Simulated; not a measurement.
Geometry optimisation, RKS LDA/def2-SVP.

input.yaml

```yaml
crystal:
  periodic: [false, false, false]
  atoms:
    - { symbol: C, position_ang: [-1.688, 0.9596, 0.3251] }
    - { symbol: Sb, position_ang: [0.3186, 1.6577, 0.1665] }
    - { symbol: C, position_ang: [1.0376, -0.3147, 0.6165] }
    - { symbol: C, position_ang: [1.1331, -1.0569, -0.7144] }
    - { symbol: Te, position_ang: [0.6329, 0.3893, -2.2587] }
    - { symbol: H, position_ang: [-2.0521, 1.0373, 1.3752] }
    - { symbol: H, position_ang: [-2.3552, 1.6915, -0.2699] }
    - { symbol: H, position_ang: [-1.7999, -0.0094, -0.0899] }
    - { symbol: H, position_ang: [2.1125, -0.2108, 1.0564] }
    - { symbol: H, position_ang: [0.4317, -0.8203, 1.4069] }
    - { symbol: H, position_ang: [2.0297, -1.551, -0.8821] }
    - { symbol: H, position_ang: [0.276, -1.8273, -0.6978] }
basis:
  gaussian: { orbitals: def2-SVP }
hamiltonian:
  xc: lda
relax:
  f_tol: 0.015
  max_steps: 40
```

Command:

```bash
$ dft run input.yaml --threads 2 --pin off --max-ram 3072MiB --backend cpu --events-out ev --progress --plain --runs-dir out
```

Problem. Where does it end, and by what steps?

Solution. The forces met the threshold. After 10 steps the energy has fallen by 0.448 eV; H12 moved furthest, 0.50 Å.

| step | energy less start (eV) | largest force component (eV/Å) | accepted |
| --- | --- | --- | --- |
| 0 | 0.0000 | 4.210 | yes |
| 1 | -0.2996 | 0.701 | yes |
| 2 | -0.3977 | 0.355 | yes |
| 3 | -0.3990 | 0.508 | yes |
| 4 | -0.4425 | 0.046 | yes |
| 5 | -0.4456 | 0.029 | yes |
| 6 | -0.4479 | 0.067 | yes |
| 7 | -0.4478 | 0.050 | no |
| 8 | -0.4483 | 0.018 | yes |
| 9 | -0.4483 | 0.020 | yes |
| 10 | -0.4484 | 0.003 | yes |

```xyz
12
Properties=species:S:1:pos:R:3
C -1.739 0.899 0.257
Sb 0.283 1.685 0.250
C 1.187 -0.277 0.662
C 0.946 -1.035 -0.620
Te 1.008 0.517 -2.180
H -2.103 0.837 1.305
H -2.398 1.582 -0.316
H -1.759 -0.106 -0.212
H 2.268 -0.073 0.822
H 0.779 -0.774 1.571
H 1.680 -1.839 -0.841
H -0.074 -1.472 -0.663
```

Run time: 16 s on 2 threads of AMD EPYC 9R14 (Zen 4), with other jobs on the host, peak memory 0.2 GiB.
